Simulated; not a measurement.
Results of a calculation; reference values are marked as such.
Minus the highest occupied eigenvalue as an estimate of the ionisation energy, Lr40+ to Lr59+. The LB94 potential has the -1/r tail that LDA and GGA lack but no energy functional. Level of theory: scalar-relativistic Kohn-Sham, LB94 model potential, spin-polarised, spherical densities, finite nucleus; open shells are filled with parallel spins first (spin-orbit coupling, left out, can overturn this in heavy ions); Fermi nuclear charge, rms radius 5.95 fm (estimated from 0.836 A^(1/3) + 0.57 fm) (a radial shooting solver on a logarithmic mesh with Libxc functionals).

\begin{tabular}{lrrrrrr}
species & configuration & HOMO & -e(HOMO) (eV) & <r> (bohr) & IE, NIST (eV) & kind \\ \hline
Lr40+ & [Kr] 4d10 4f14 5s2 5p1 & 5p up & 1534.3 & 0.539 & 1620 & theory \\
Lr41+ & [Kr] 4d10 4f14 5s2 & 5s & 1795.7 & 0.491 & 1760 & theory \\
Lr42+ & [Kr] 4d10 4f14 5s1 & 5s up & 1844.3 & 0.489 & 1810 & theory \\
Lr43+ & [Kr] 4d10 4f14 & 4f & 2172.6 & 0.277 & 2010 & theory \\
Lr44+ & [Kr] 4d10 4f13 & 4f down & 2251.2 & 0.275 & 2100 & theory \\
Lr45+ & [Kr] 4d10 4f12 & 4f down & 2330.7 & 0.272 & 2190 & theory \\
Lr46+ & [Kr] 4d10 4f11 & 4f down & 2411.3 & 0.270 & 2290 & theory \\
Lr47+ & [Kr] 4d10 4f10 & 4f down & 2492.8 & 0.268 & 2380 & theory \\
Lr48+ & [Kr] 4d10 4f9 & 4f down & 2575.3 & 0.266 & 2470 & theory \\
Lr49+ & [Kr] 4d10 4f8 & 4f down & 2658.7 & 0.264 & 2570 & theory \\
Lr50+ & [Kr] 4d10 4f7 & 4f up & 2758.2 & 0.261 & 2670 & theory \\
Lr51+ & [Kr] 4d10 4f6 & 4f up & 2844.2 & 0.259 & 2780 & theory \\
Lr52+ & [Kr] 4d10 4f5 & 4f up & 2931.2 & 0.257 & 2860 & theory \\
Lr53+ & [Kr] 4d10 4f4 & 4f up & 3019.1 & 0.255 & 2960 & theory \\
Lr54+ & [Kr] 4d10 4f3 & 4f up & 3108.0 & 0.253 & 3060 & theory \\
Lr55+ & [Kr] 4d10 4f2 & 4f up & 3197.8 & 0.251 & 3150 & theory \\
Lr56+ & [Kr] 4d10 4f1 & 4f up & 3288.5 & 0.249 & 3250 & theory \\
Lr57+ & [Kr] 4d10 & 4d & 3781.7 & 0.271 & 3741 & theory \\
Lr58+ & [Kr] 4d9 & 4d down & 3866.2 & 0.270 & 3821 & theory \\
Lr59+ & [Kr] 4d8 & 4d down & 3951.3 & 0.268 & 3906 & theory \\
\end{tabular}

Reference values: NIST Atomic Spectra Database (exp. = measured, semi-emp. = semi-empirical, theory = theoretical value adopted there). Open shells are spherical and high-spin; term and fine-structure splittings are not resolved. Spin-orbit splitting is averaged out at the scalar-relativistic level.

Cost: 20 timed runs behind this took 0.2 to 0.32 s of wall time each (median 0.24 s), on one thread (processor not recorded).
